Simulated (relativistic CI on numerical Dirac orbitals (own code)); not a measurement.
Method of calculation: Dirac-Coulomb-Breit CI, orbitals from a KLI potential per configuration, a model potential for QED, unscaled Slater integrals (own radial code, finite nucleus).

The strongest absorption lines from the ground level of an ion, among the configurations computed and to levels below about 2120 eV (vacuum wavelength in Å, gf): 8.9580 (2.2), 8.9695 (0.23), 8.9740 (2.5), 8.9897 (4), 9.7397 (0.9), 23.545 (2.9), 23.849 (1.4), 25.141 (0.23).

(1) Which ion is it?
A. Fl⁷⁹⁺
B. Fl⁸¹⁺
C. Fm⁶⁵⁺
D. Bh⁷²⁺

Results:

(1) A. Fl⁷⁹⁺ has 35 electrons and the ground level 4s²4p⁵ ²P°3/2; the strongest line goes to 4s²4p⁴4d ²D5/2. The pattern of lines fixes the number of electrons, and along that sequence the line energies rise steadily with the charge (about as its square where n changes within one kind of shell, about linearly where n is kept but much faster in heavy ions where fine structure, which grows about as Z⁴, sets the gap, and irregularly where shells cross), which fixes Z. Configurations outside the model, such as inner-shell arrays, can give stronger lines. At this charge energies of transitions that change n are usually good to better than 1 %, and those within a shell (Δn = 0) to a few per cent.

LS names give the leading component of a level, which can be under half, so a name can repeat, a term be missing and a line seem to break the LS rules.

Time and hardware: the calculation behind this took 2.4 s of wall time on one thread of Arm Neoverse N1. The host was shared with other jobs, which can slow a run.
